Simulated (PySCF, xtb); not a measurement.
Mg(Me)(SMe) (C2H6MgS), SMILES [CH3][Mg][S]C.

GFN2-xTB run with xtb at its own geometry gives an orbital gap of 1.97 eV and a dipole moment of 3.38 D.

Coordinates come from a B3LYP-D3(BJ)/def2-SVP optimisation. The structure was generated by enumeration; whether it is a known compound was not checked. The values are those of a single conformer.

### Question
What does PBE/def2-TZVP (PySCF) give? (Estimate from the structure and the level; the computed values follow.)

### Answer
gap 3.60 eV (levels -5.16 and -1.56 eV), dipole 1.64 D.
